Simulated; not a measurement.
Reactions of ClH3SiZn, SMILES `Cl[SiH2][ZnH]`.

Program: an electronic-structure code. Geometries: PBE0-D4/def2-TZVP. ΔE: electronic, gas phase. CCSD(T)/CBS is the MP2 limit (def2-TZVPP, def2-QZVPP) plus CCSD(T) − MP2 in def2-TZVPP, frozen cores. This one scheme is used for every species. DFT in def2-TZVPP. B3LYP here is the variant with VWN-RPA as its local correlation; programs differ in this. def2 core potentials past Kr. For Ge, Se, Sn outer-core shells are correlated without core-valence functions, which leaves a few kJ/mol of doubt a bond. Scalar relativity is left out up to krypton. One conformer a species, not always the lowest.

| reaction | CCSD(T)/CBS(def2) (kcal/mol) |
| --- | --- |
| `Cl[SiH2][ZnH]` + `C=CN(C)C` → `C=CN(C)[SiH2]Cl` + `[CH3][ZnH]` | -24.3 |
| `Cl[SiH2][ZnH]` + `CS[SiH2]O` → `O[SiH2]S[SiH2]Cl` + `[CH3][ZnH]` | ? |
| `Cl[SiH2][ZnH]` + H₂S → `S[SiH2]Cl` + `[ZnH2]` | -9.5 |
| `Cl[SiH2][ZnH]` + `[OH][SnH3]` → `Cl[SiH2][O][SnH3]` + `[ZnH2]` | -26.9 |
| `Cl[SiH2][ZnH]` + `CBN` → `CB(N)[SiH2]Cl` + `[ZnH2]` | 8.3 |
| `Cl[SiH2][ZnH]` + `O[SiH2][BH][GeH3]` → `O[SiH2][BH][ZnH]` + `Cl[SiH2][GeH3]` | 2.5 |
| `Cl[SiH2][ZnH]` + `C[O][Sn]([CH3])([F])[S]C` → `[CH3][Zn][SiH2]Cl` + `C[O][Sn]([CH3])([F])[SH]` | ? |
| `Cl[SiH2][ZnH]` + `B[SeH]` → `B[Se][SiH2]Cl` + `[ZnH2]` | -9.1 |
| `Cl[SiH2][ZnH]` + `CO[SiH3]` → `[SiH3]O[CH2][ZnH]` + `[SiH3]Cl` | ? |
| `Cl[SiH2][ZnH]` + dimethylamine → `C[N](C)[ZnH]` + `[SiH3]Cl` | 1.2 |

Q: Fill in the missing values. (An estimate is asked.)

A: Computed: `Cl[SiH2][ZnH]` + `CS[SiH2]O` → `O[SiH2]S[SiH2]Cl` + `[CH3][ZnH]`: -22.4 kcal/mol; `Cl[SiH2][ZnH]` + `C[O][Sn]([CH3])([F])[S]C` → `[CH3][Zn][SiH2]Cl` + `C[O][Sn]([CH3])([F])[SH]`: -12.2 kcal/mol; `Cl[SiH2][ZnH]` + `CO[SiH3]` → `[SiH3]O[CH2][ZnH]` + `[SiH3]Cl`: +12.2 kcal/mol.

Largest T1 diagnostic: 0.016, for `[ZnH2]`.

Wall-clock times of runs on species here (3 to 16 atoms): PBE0-D4/def2-TZVPP single point (26 runs), 0.25 to 9 s each on 2 to 4 threads, plus one NVIDIA H100 GPU for 2 of the runs; PBE0-D4/def2-TZVP vibrational analysis (20 runs), 2.9 s to 4.2 min each on 2 to 4 threads, plus one NVIDIA H100 GPU for 2 of the runs. They ran on various AMD EPYC and Arm Neoverse processors (where recorded). Some hosts and some GPUs were shared, and the program was a development build.
